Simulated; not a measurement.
Values are calculated unless marked as measured or tabulated.
Se2+, 32 electrons, occupied as [Ar] 3d8 4s2 4p2 5p2 (not the ground configuration).

Code: a radial shooting solver on a logarithmic mesh with Libxc functionals. Model: Dirac Kohn-Sham, Wu-Cohen GGA, spin-unpolarised, spherical densities, point nucleus; open shells fill j = l - 1/2 first.

Energy parts (Ry):
| part | energy |
|---|---|
| total | -4844.63207 |
| kinetic | 4962.04042 |
| electron-nucleus | -11565.35249 |
| Hartree | 1928.33844 |
| exchange-correlation | -169.65845 |

Orbitals (lengths in bohr, moments of r in powers of bohr):
orbital	occ.	eigenvalue (Ry)	<r^2>
1s1/2	2	-923.6742	0.002618
2s1/2	2	-123.2978	0.04522
2p1/2	2	-111.1762	0.03486
2p3/2	4	-108.1081	0.03631
3s1/2	2	-20.31695	0.3657
3p1/2	2	-16.15567	0.3774
3p3/2	4	-15.70018	0.3901
3d3/2	4	-8.52533	0.4175
3d5/2	4	-8.45135	0.4222
4s1/2	2	-4.02930	2.549
4p1/2	2	-2.97739	3.162
4p3/2	0	-2.91801	3.250
4d3/2	0	-1.43256	6.150
4d5/2	0	-1.42647	6.197
5s1/2	0	-1.23691	13.86
5p1/2	2	-0.96877	17.80
5p3/2	0	-0.95727	18.12

The highest occupied level is 5p1/2 at -13.181 eV. The configuration is held as typed, so some empty levels lie below it. The density falls to 0.001 e/bohr^3 at r = 5.22 bohr.

Cost: the calculation behind this took 0.17 s of wall time on one thread (processor not recorded).
